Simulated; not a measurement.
Og I, configuration [Rn] 5f14 6d10 7s2 7p6 (a chosen configuration; the ground configuration is not known).

Method: scalar-relativistic Kohn-Sham, PBE, spin-polarised, spherical densities, finite nucleus; Fermi nuclear charge, rms radius 6.14 fm (estimated from 0.836 A^(1/3) + 0.57 fm); computed with a radial shooting solver on a logarithmic mesh with Libxc functionals.

Energy parts (eV):
| part | energy |
|---|---|
| total | -1473691.21 |
| kinetic | 2056485.65 |
| electron-nucleus | -4021968.36 |
| Hartree | 512370.25 |
| exchange-correlation | -20578.76 |

Orbitals (lengths in bohr, moments of r in powers of bohr; r(max) is where P^2 peaks):
orbital  occ.  eigenvalue (eV)   <1/r>       <r>      <r^4>    r(max)
1s          2        -222692.7   217.3  0.008801  4.362e-08  0.004488
2s          2        -46626.87   51.20   0.03707  5.092e-06   0.03068
2p          6        -33537.95   33.78   0.03876  7.048e-06   0.02960
3s          2        -12673.04   17.90   0.09761  0.0001844   0.08998
3p          6        -9208.191   13.26    0.1092  0.0003032    0.1006
3d         10        -7340.732   11.78    0.1015  0.0002504   0.08394
4s          2        -3733.138   7.769    0.2081   0.003416    0.2001
4p          6        -2615.082   6.068    0.2385   0.006019    0.2291
4d         10        -1906.631   5.389    0.2469   0.007369    0.2324
4f         14        -1279.417   5.008    0.2330   0.006471    0.1949
5s          2        -1032.896   3.700    0.4069    0.04734    0.3962
5p          6        -655.5230   2.938    0.4780    0.09173    0.4618
5d         10        -391.8149   2.519    0.5352     0.1515    0.5062
5f         14        -154.9131   2.113    0.6110     0.2935    0.5453
6s          2        -221.7254   1.741    0.8025     0.7074    0.7669
6p          6        -111.9778   1.332     1.000      1.754    0.9350
6d         10         -36.0949  0.9999     1.299      5.592     1.147
7s          2         -27.7672  0.7268     1.791      18.73     1.615
7p          6          -7.1140  0.4688     2.696      111.4     2.264

The highest occupied level is 7p at -7.114 eV. Summed over all electrons, <r^2> = 97.62 bohr^2, which gives a Langevin (diamagnetic) susceptibility term of -77.3 x 10^-6 cm^3/mol. The electron density at the nucleus is 7.185e+07 e/bohr^3 (large components only).

The calculation behind this took 3.8 s of wall time on one thread (processor not recorded).
